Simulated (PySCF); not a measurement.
C6H8N2.
Atom-mapped SMILES: `[CH3:1][c:2]1[cH:3][cH:4][c:5]([CH3:6])[n:7][n:8]1`

Geometry (GFN2-xTB, Å), atoms numbered from 1 in this order:
```
atom  x, y, z in Å
C1     2.828   -0.274    0.109
C2     1.338   -0.179    0.095
C3     0.668    0.756   -0.708
C4    -0.706    0.770   -0.655
C5    -1.331   -0.151    0.199
C6    -2.817   -0.216    0.329
N7    -0.625   -1.000    0.924
N8     0.674   -1.014    0.874
H9     3.200   -0.501   -0.890
H10    3.263    0.673    0.425
H11    3.134   -1.059    0.795
H12    1.222    1.433   -1.342
H13   -1.294    1.459   -1.244
H14   -3.084   -0.993    1.039
H15   -3.207    0.740    0.676
H16   -3.271   -0.435   -0.636
```

NICS is the negative of the GIAO shielding at a point without a nucleus: at the ring centre (0) and 1 Å above and below it (1); zz is the component along the ring normal. Level: GIAO PBE0/pcSseg-1 (PySCF, non-relativistic, gas phase) on the GFN2-xTB geometry, one conformer.

Ring bond lengths (Å), with Mayer bond orders in brackets: C2–C3 1.403 (1.26), C3–C4 1.374 (1.51), C4–C5 1.403 (1.26), C5–N7 1.321 (1.53), N7–N8 1.300 (1.31), N8–C2 1.321 (1.53).

Problem. What do the NICS probes read (ppm)?

Solution. 
```json
{"ring": "C2–C3–C4–C5–N7–N8", "type": "6-membered ring with 2 N; formal bonds all aromatic", "NICS(0)": "-5.2", "NICS(1), two faces": "-11.1 / -11.1", "NICS(1)zz, two faces": "-26.5 / -26.5", "rms pucker (Å)": "0.00", "centre to ring atoms, mean (Å)": "1.35"}
```

Problem. What do they say, and how far can they be read as aromaticity?

Solution. 
- C2–C3–C4–C5–N7–N8: mean NICS(1)zz -26.5 ppm, shielded, aromatic by this magnetic criterion (flat ring, no four-coordinate atom). NICS(0) lies 6 ppm above the mean NICS(1).

Problem. How equal are the bonds by HOMA? HOMA = 1 − mean of α(R − Ropt)² over the ring bonds, with Krygowski's 1993 parameters (CC: Ropt 1.388 Å, α 257.7 Å⁻²; CN: Ropt 1.334 Å, α 93.52 Å⁻²; NN: Ropt 1.309 Å, α 130.33 Å⁻²).

Solution. 
- C2–C3–C4–C5–N7–N8: HOMA 0.97; the largest term is that of C2–C3, α(R − Ropt)² = 0.06. The geometric and the magnetic index point the same way.

Problem. Give the inner angles of the rings and the Hirshfeld charges of the ring atoms.

Solution. 
- C2–C3–C4–C5–N7–N8: C2 121.2° (+0.063 e), C3 117.5° (-0.040 e), C4 117.5° (-0.040 e), C5 121.2° (+0.063 e), N7 121.3° (-0.111 e), N8 121.2° (-0.111 e); sum 720.0° against 720° for a flat convex ring.

Problem. How shielded are the nuclei of the rings and their hydrogens (means over atoms taken as equivalent)?

Solution. 
```csv
atoms,environment,σ isotropic (ppm),"principal values of the symmetric part, first atom (ppm)"
C2 (×2),substituted aromatic carbon,26.0,"-94.8, 16.0, 156.7"
C3 (×2),aromatic CH carbon,57.1,"-57.7, 53.8, 175.1"
N7 (×2),pyridine-type nitrogen,-188.8,"-595.0, -191.1, 219.7"
H12 (×2),aromatic hydrogen,24.39,"20.7, 22.8, 29.7"
```

Run time: the PBE0/pcSseg-1 NMR shielding run behind this (16 atoms in its input) needed 25 s on one thread (processor not recorded).
